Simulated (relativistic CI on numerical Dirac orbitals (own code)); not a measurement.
The 42-electron sequence from Pb⁴⁰⁺ to Md⁵⁹⁺

These numbers are calculated, not measured: Dirac-Coulomb-Breit CI, orbitals from a KLI potential per configuration, a model potential for QED, unscaled Slater integrals (own radial code, finite nucleus).

Configurations in the expansion (outside the closed core [Ar] 3d10): 4s²4p⁶4d⁶, 4s²4p⁶4d⁵5s, 4s²4p⁵4d⁷, 4s²4p⁴4d⁸, 4s4p⁶4d⁷, 4s²4p⁶4d⁵5p, 4s²4p⁶4d⁴5s². Levels of other configurations are missing.

Energies above each ion's lowest level, in eV. Levels are followed by their leading LS label, which can pass from one level to another where the coupling changes.

| Ion | 4s²4p⁶4d⁶ ³F4 | 4s²4p⁶4d⁶ ³P2 | 4s²4p⁶4d⁶ ³P0 | 4s²4p⁶4d⁶ ⁵D3 | 4s²4p⁶4d⁶ ⁵D4 | 4s²4p⁶4d⁶ ⁵D1 | 4s²4p⁶4d⁶ ³G5 |
| --- | --- | --- | --- | --- | --- | --- | --- |
| Pb⁴⁰⁺ | 0 | 3.1345 | 10.95 | 26.925 | 28.009 | 28.895 | 32.173 |
| Bi⁴¹⁺ | 0 | 3.2079 | 11.263 | 28.949 | 29.996 | 30.963 | 34.241 |
| At⁴³⁺ | ? | ? | ? | ? | ? | ? | ? |
| Rn⁴⁴⁺ | 0 | 3.4325 | 12.191 | 35.669 | 36.613 | 37.814 | 41.093 |
| Fr⁴⁵⁺ | 0 | 3.5087 | 12.498 | 38.136 | 39.049 | 40.325 | 43.604 |
| Ra⁴⁶⁺ | 0 | 3.5855 | 12.804 | 40.724 | 41.606 | 42.957 | 46.236 |
| Ac⁴⁷⁺ | 0 | 3.6629 | 13.109 | 43.435 | 44.287 | 45.713 | 48.992 |
| Th⁴⁸⁺ | 0 | 3.7409 | 13.414 | 46.274 | 47.098 | 48.596 | 51.876 |
| Pa⁴⁹⁺ | 0 | 3.8194 | 13.717 | 49.245 | 50.041 | 51.611 | 54.891 |
| Cm⁵⁴⁺ | 0 | 4.2191 | 15.225 | 66.218 | 66.886 | 68.81 | 72.087 |
| Bk⁵⁵⁺ | 0 | 4.3004 | 15.526 | 70.067 | 70.711 | 72.705 | 75.98 |
| Cf⁵⁶⁺ | 0 | 4.3821 | 15.826 | 74.078 | 74.698 | 76.761 | 80.035 |
| Es⁵⁷⁺ | 0 | 4.4643 | 16.125 | 78.255 | 78.852 | 80.984 | 84.256 |
| Fm⁵⁸⁺ | 0 | 4.5468 | 16.425 | 82.603 | 83.178 | 85.379 | 88.648 |
| Md⁵⁹⁺ | 0 | 4.6298 | 16.724 | 87.128 | 87.68 | 89.949 | 93.216 |

Problem. Fill in the row of At⁴³⁺.

Solution. 4s²4p⁶4d⁶ ³F4 0, 4s²4p⁶4d⁶ ³P2 3.3569, 4s²4p⁶4d⁶ ³P0 11.883, 4s²4p⁶4d⁶ ⁵D3 33.318, 4s²4p⁶4d⁶ ⁵D4 34.295, 4s²4p⁶4d⁶ ⁵D1 35.419, 4s²4p⁶4d⁶ ³G5 38.697 (eV).

The lowest level keeps the configuration 4s²4p⁶4d⁶ and J = 4 throughout.

Between Z = 98 and 101 the energy of 4s²4p⁶4d⁶ ³P2 follows a local power law Z^1.8. For orientation: electrostatic splittings inside a shell grow about linearly with the screened charge, excitations that change n as its square, and fine structure as its fourth power; written in Z itself the exponents are larger, since the screened charge grows faster in proportion.

Cost: 15 timed runs behind this took 0.63 to 0.82 s of wall time each (median 0.65 s), on one thread (processor not recorded).
